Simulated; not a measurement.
Excited configurations of the radon ion Rn70+: one electron is placed in a higher orbital outside [Ne] 3s2 3p3. The ground configuration is [Ne] 3s2 3p4. All-electron calculation, scalar-relativistic Kohn-Sham, PBE, spin-polarised, spherical densities, finite nucleus; open shells are filled with parallel spins first (spin-orbit coupling, left out, can overturn this in heavy ions); Fermi nuclear charge, rms radius 5.6915 fm. Program: a radial shooting solver on a logarithmic mesh with Libxc functionals. Excitation = E - E(ground); binding = E(ion) - E, where the ion is the core of charge +71; n* = 71/sqrt(2 binding) in atomic units. These energies are relativistic, and a one-electron ion of charge +71 with no core already has n* below n in this formula (scalar-relativistic equation, point nucleus: 3d 2.980, 4s 3.881, 4f 3.987, 5s 4.876, 5f 4.982, 6p 5.927, 6d 5.963, 6f 5.978, 7s 6.870, 7p 6.924, 7d 6.960, 7f 6.976). The quantum defect is therefore taken as that value minus n*, so that it holds no relativistic shift of the bare ion.

outer orbital,excitation (eV),binding (eV),quantum defect,eigenvalue (eV),<r> (bohr)
3d,552.47,8205.2,0.089,-8123.8,0.1355
4s,3672.0,5085.7,0.209,-5050.2,0.2855
4f,4357.3,4400.3,0.039,-4354.8,0.2439
5s,5607.0,3150.7,0.210,-3131.6,0.4607
5f,5947.3,2810.4,0.042,-2788.9,0.4313
6p,6705.5,2052.2,0.146,-2040.3,0.6931
6d,6772.7,1984.9,0.085,-1972.5,0.6886
6f,6808.8,1948.9,0.046,-1934.8,0.6595
7s,7209.3,1548.4,0.215,-1539.4,0.9369
7p,7264.0,1493.7,0.148,-1485.0,0.9573
7d,7305.5,1452.2,0.088,-1443.2,0.9568
7f,7327.8,1429.9,0.050,-1420.6,0.9300

The Delta-SCF ionisation energy is 8757.7 eV (NIST Atomic Spectra Database: 8570 eV, theoretical). Self-interaction in the functional shifts the binding energies and quantum defects, so they are the method's values and not measured ones. Open shells are spherical and high-spin; term and fine-structure splittings are not resolved. Spin-orbit splitting is averaged out at the scalar-relativistic level.

Timing: 14 timed runs behind this needed 0.15 to 0.19 s of wall time each (median 0.18 s), on one thread (processor not recorded).
